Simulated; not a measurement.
Reactions of `F[SiH]([SiH3])Cl`.

Computed with an electronic-structure code on PBE0-D4/def2-TZVP structures; ΔE is electronic, products minus reactants. CCSD(T)/CBS is the MP2 limit (def2-TZVPP, def2-QZVPP) plus CCSD(T) − MP2 in def2-TZVPP, frozen cores. This one scheme is used for every species. Functionals use def2-TZVPP. For Ge outer-core shells are correlated without core-valence functions, which leaves a few kJ/mol of doubt a bond. Scalar relativity is left out up to krypton. One conformer a species, not always the lowest.

```csv
reaction,CCSD(T)/CBS(def2) (kJ/mol)
`F[SiH]([SiH3])Cl` + `COB(O)O` → `COB(O)O[SiH3]` + `F[SiH2]Cl`,-82
`F[SiH]([SiH3])Cl` + `N=C(F)Cl` → `N=C(F)[SiH](F)[SiH3]` + Cl₂,218
`F[SiH]([SiH3])Cl` + `CCB(C)[SiH3]` → `C[SiH2][SiH](F)Cl` + `CB(C)[SiH3]`,-52
`F[SiH]([SiH3])Cl` + `C=CCS` → `C=CCS[SiH3]` + `F[SiH2]Cl`,-68
`F[SiH]([SiH3])Cl` + `S[CH2][GeH3]` → `[SiH3]S[CH2][GeH3]` + `F[SiH2]Cl`,?
`F[SiH]([SiH3])Cl` + ethane → `CC[SiH](F)[SiH3]` + HCl,?
`F[SiH]([SiH3])Cl` + `BN[SiH2]C` → `BN[SiH2][SiH3]` + `C[SiH](F)Cl`,-13
`F[SiH]([SiH3])Cl` + `[SiH3][S][GeH3]` → `F[SiH](Cl)[S][GeH3]` + disilane,-19
`F[SiH]([SiH3])Cl` + H₂O → `O[SiH](F)[SiH3]` + HCl,-1
`F[SiH]([SiH3])Cl` + `C[SiH](S)C=O` → `O=C[SiH]([SiH3])Cl` + `C[SiH](F)S`,?
```

(1) Fill in the missing values. (Estimate.)

Largest T1 diagnostic: 0.014, for `O=C[SiH]([SiH3])Cl`.

Answers

(1) The program gave: `F[SiH]([SiH3])Cl` + `S[CH2][GeH3]` → `[SiH3]S[CH2][GeH3]` + `F[SiH2]Cl`: -62.2 kJ/mol; `F[SiH]([SiH3])Cl` + ethane → `CC[SiH](F)[SiH3]` + HCl: +106.5 kJ/mol; `F[SiH]([SiH3])Cl` + `C[SiH](S)C=O` → `O=C[SiH]([SiH3])Cl` + `C[SiH](F)S`: -7.8 kJ/mol.

Wall times of runs on species here (2 to 16 atoms): PBE0-D4/def2-TZVPP single point (28 runs), 0.2 to 5 s each on 2 to 4 threads, plus one NVIDIA H100 GPU for one of the runs; PBE0-D4/def2-TZVP vibrational analysis (23 runs), 0.8 s to 5 min each on 2 to 4 threads. They ran on various AMD EPYC, Arm Neoverse and Intel Xeon processors (where recorded). Some hosts and some GPUs were shared with other jobs. The program was a development build.
